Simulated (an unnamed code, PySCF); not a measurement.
Al2(mu-H)2(H)4 (Al2H6), SMILES [AlH3].[AlH3] (of the two monomers; the molecule is their bridged dimer), neutral, multiplicity 1. Atoms are numbered in the order given.

```xyz
8

Al     1.2991     0.0000    -0.0427
Al    -1.2991     0.0000    -0.0427
H      0.0000     1.1580    -0.0429
H      1.9870     0.0000     1.3767
H      1.9877     0.0000    -1.4618
H      0.0000    -1.1580    -0.0429
H     -1.9870     0.0000     1.3767
H     -1.9877     0.0000    -1.4618
```
Charge 0, spin multiplicity 1.

Coordinates come from a PBE0-D3(BJ)/def2-TZVP optimisation. The isomer is the one that the SMILES or the coordinates give; other isomers of the formula were not compared.

Two levels are set side by side: PBE-D3(BJ)/def2-TZVP (unnamed code) and PBE0-D3(BJ)/def2-TZVP (unnamed code). Each level has its own optimised geometry; the coordinates shown are those of the second. Frequencies come from the Hessian of PySCF at each geometry. Differences are taken from unrounded values.

```csv
quantity,PBE0-D3(BJ)
mean bond length (Å),1.763
bond Al1–Al2 (Å),2.598
bond Al1–H3 (Å),1.740
bond Al1–H4 (Å),1.577
bond Al1–H5 (Å),1.577
bond Al1–H6 (Å),1.740
bond Al2–H3 (Å),1.740
bond Al2–H6 (Å),1.740
bond Al2–H7 (Å),1.577
bond Al2–H8 (Å),1.577
highest harmonic wavenumber (cm⁻¹),1973
mean harmonic wavenumber (cm⁻¹),1062
zero-point energy (kcal/mol),27.34
```

**Question.** What does PBE-D3(BJ) give, and how far is it from PBE0-D3(BJ)? (An estimate is asked for; the answer gives what the named calculation found.)

**Answer.** 
```csv
quantity,PBE-D3(BJ),PBE-D3(BJ) minus PBE0-D3(BJ)
mean bond length (Å),1.774,0.011
bond Al1–Al2 (Å),2.614,0.016
bond Al1–H3 (Å),1.750,0.010
bond Al1–H4 (Å),1.587,0.009
bond Al1–H5 (Å),1.587,0.009
bond Al1–H6 (Å),1.750,0.010
bond Al2–H3 (Å),1.750,0.010
bond Al2–H6 (Å),1.750,0.010
bond Al2–H7 (Å),1.587,0.009
bond Al2–H8 (Å),1.587,0.009
highest harmonic wavenumber (cm⁻¹),1922,-51
mean harmonic wavenumber (cm⁻¹),1031,-31
zero-point energy (kcal/mol),26.53,-0.81
```

GGA bonds tend to be longer and softer than those of functionals with exact exchange. Differences between two approximate levels are no errors against the true value.
